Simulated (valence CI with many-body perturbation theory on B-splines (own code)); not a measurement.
Valence orbitals of Og XLVII

Method: valence CI with perturbative core correlation (CI+MBPT): four valence electrons over a frozen Dirac-Fock core [Xe] 4f14, a basis of 7 s, 7 p, 8 d, 6 f, 4 g, 1 h functions for each j, with the one-electron correlation potential Σ1, the two-electron term Σ2, the three-electron term Σ3, Breit, model QED; selected CI, second order for the rest, scaled by the run's own slope (own B-spline code, finite nucleus).

The last digits are not significant, and no measured levels were compared; by estimate large intervals hold to a few tenths of a per cent, small ones and those within an open d or f shell to about a per cent. Excitations out of the core, of the other parity, are not computed and may begin above about 149 eV (a cautious bound); beyond it only levels of the ground parity were kept, without lifetimes. The start configuration was taken from a lighter ion of the sequence.

These are the spectroscopic orbitals of the CI (the correlating ones are not listed), shaped by the core and the other valence electrons. h is the expectation value of the core's Dirac-Fock operator, without the valence repulsion; Σ1 is computed up to l = 3 at one energy for each symmetry, that of its lowest orbital but kept below the first core excitation, so for empty shells it is not the orbital's own correlation shift; Breit and QED include the response of the core.

```
Orbital  h (hartree)  Σ1 (cm⁻¹)  Breit (cm⁻¹)  QED (cm⁻¹)  ⟨r⟩ (bohr)
  6s1/2      -59.731     -17351         13896        9010      0.6512
  7s1/2      -39.969      -7113          7458        4910      0.9721
  8s1/2      -28.689      -3814          4409        2972       1.356
  6p1/2      -57.339     -18574         20781        2153      0.6615
  7p1/2      -38.631      -7794         11439        1205      0.9883
  8p1/2      -27.861      -4201          6687         738       1.379
  6p3/2      -50.953     -11220          7488        2225      0.7500
  7p3/2      -35.079      -5361          4348        1306       1.091
  8p3/2       -25.67      -3070          3322         821       1.500
  5d3/2      -74.671     -23335         15166       -1165      0.4650
  6d3/2      -47.257     -11560          7205        -395      0.7666
  7d3/2      -32.936      -5918          4137        -212       1.126
  5d5/2       -72.53     -20464          9487        -305      0.4811
  6d5/2      -46.188     -11493          4713       -16.8      0.7858
  7d5/2       -32.32      -5930          2822         1.4       1.148
  5f5/2      -63.595     -41329          4813       -1450      0.4873
  6f5/2      -41.808     -12579          2604        -624      0.8112
  5f7/2      -62.992     -34302          1974       -1006      0.4939
  6f7/2      -41.487     -11903          1170        -416      0.8185
  5g7/2      -54.355                      146        -851      0.4849
  5g9/2       -54.23                    -1311        -710      0.4876
```

Among the shells of the start configuration 5d4, Σ1 is largest in size for 5d3/2, where it is 0.14 % of h.

Lowest root of each symmetry, sizes in configuration state functions:

```tsv
J	Parity	Roots	Reference	Variational	Second order	Change by selected CI (cm⁻¹)	Change by second order (cm⁻¹)
0	even	5	64	5277	26708	-4622	-2
1	even	5	150	13089	104329	-3626	-4
2	even	9	231	19482	156284	-4293	-6
3	even	6	246	17714	148143	-4357	-8
4	even	7	241	18089	139485	-4203	-7
5	even	2	187	12669	116365	-3524	-10
6	even	2	138	10278	97921	-3707	-9
1	odd	2	63	12186	85287	-15018	-8
2	odd	3	89	18369	125542	-9044	-7
3	odd	3	94	20853	150235	-9738	-8
4	odd	3	83	19542	156948	-8767	-6
5	odd	2	62	16912	140248	-9492	-14
```

Cost: the run behind this took 65 s (wall time) on one thread of Intel Xeon at 2.3 GHz. The host was shared with other jobs.
